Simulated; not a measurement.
Cartesian coordinates in Å:
```
F -0.9232 -0.5638 -1.7398
C -0.4005 -0.1536 -0.6101
C 0.7082 -0.3385 0.1087
B -0.3262 0.5905 0.6410
H 1.6494 -0.8691 0.1247
H -0.7076 1.3345 1.4755
```

Total charge 0; spin multiplicity 1.

**Question.** List the ωB97M-V/def2-TZVPP orbital energies in eV. (Estimate.)

**Answer.** The calculation gave: Occupied: -678.67, -284.10, -282.04, -187.91, -37.82, -26.22, -19.73, -18.18, -16.58, -16.50, -14.84, -11.67, -11.55, -10.93. Lowest empty: 1.75, 2.40, 2.43, 3.05, 3.32, 4.09, 5.43, 5.53.

Wall times of runs on this molecule (6 atoms): B97M-V/def2-TZVPP single point, 1.6 s; wB97M-V/def2-TZVPP single point, 2.2 s. They ran on 2 threads of AMD EPYC 9R45. The hosts were shared with other jobs. The program was a development build.
